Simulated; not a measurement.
Relaxation path of PbCl2 (intended: SMILES [Cl][Pb][Cl]) (positions of Pb1 and Cl2 exchanged). Level of theory: PBE-D3(BJ)/def2-TZVP with def2 ECPs, restricted as run.

```xyz
3

Pb     1.2194     1.4754    -0.5227
Cl     0.0505    -0.0449     1.0521
Cl    -1.2699    -1.4304    -0.5294
```
Charge 0, spin multiplicity 1.

Energy above the end point at the optimiser's evaluations (trial steps that it rejected included):

```
evaluation | kcal/mol
        1 | ############################## 5.00
        2 | ##### 0.81
        3 | # 0.15
        4 |  0.04
        5 |  0.02
        6 |  0.00
        7 |  0.00
        8 |  0.00
```

Distances along the way (Å):

| evaluation | Cl2–Cl3 | Pb1–Cl3 |
|---|---|---|
| 1 | 2.48 | 3.83 |
| 2 | 2.65 | 4.05 |
| 3 | 2.72 | 4.19 |
| 5 | 2.73 | 4.41 |
| 6 | 2.71 | 4.46 |
| 8 | 2.71 | 4.44 |

Outcome: it ends as a unit of ClPb + Cl held by a long Cl2···Cl3 bond of 2.71 Å; minimum (Cs). Spin–orbit coupling is left out, which matters for heavy atoms. Another start of this set ends 72.2 kcal/mol lower at this level (the intended structure, SMILES [Cl][Pb][Cl]; C2v).
